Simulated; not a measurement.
The numbers below are computed, except where a source is named.
Bh, configuration [Rn] 5f14 6d4 7s2 7p1 (not the ground configuration).

Code: a radial shooting solver on a logarithmic mesh with Libxc functionals. Model: scalar-relativistic Kohn-Sham, PBE, spin-unpolarised, spherical densities, finite nucleus; Fermi nuclear charge, rms radius 5.97 fm (estimated from 0.836 A^(1/3) + 0.57 fm).

Energy parts (eV):
total: -1128718.97
kinetic: 1439554.89
electron-nucleus: -2959147.54
Hartree: 407880.86
exchange-correlation: -17007.17

Orbitals (lengths in bohr, moments of r in powers of bohr; r(max) is where P^2 peaks):
orbital  occ.  eigenvalue (eV)   <1/r>    r(max)
1s          2        -169867.6   166.8  0.005940
2s          2        -33820.36   39.42   0.03748
2p          6        -26214.35   29.47   0.03389
3s          2        -8943.470   14.21    0.1077
3p          6        -6898.761   11.50    0.1147
3d         10        -5531.931   10.43   0.09467
4s          2        -2483.982   6.228    0.2386
4p          6        -1820.844   5.191    0.2632
4d         10        -1300.027   4.662    0.2657
4f         14        -797.9983   4.313    0.2251
5s          2        -611.3901   2.926    0.4790
5p          6        -394.0992   2.433    0.5431
5d         10        -209.2040   2.063    0.6002
6s          2        -101.0484   1.282    0.9748
6p          6         -47.1383  0.9831     1.187
5f         14         -39.7874   1.576    0.6858
7s          2          -9.1999  0.4560     2.381
6d          4          -7.0195  0.6174     1.633
7p          1          -2.1778  0.2797     3.555

The highest occupied level is 7p at -2.178 eV. Summed over all electrons, <r^2> = 97.69 bohr^2, which gives a Langevin (diamagnetic) susceptibility term of -77.4 x 10^-6 cm^3/mol. The electron density at the nucleus is 2.567e+07 e/bohr^3 (large components only). The density falls to 0.001 e/bohr^3 at r = 4.99 bohr.

Time and hardware: the calculation behind this took 0.18 s of wall time on one thread (processor not recorded).
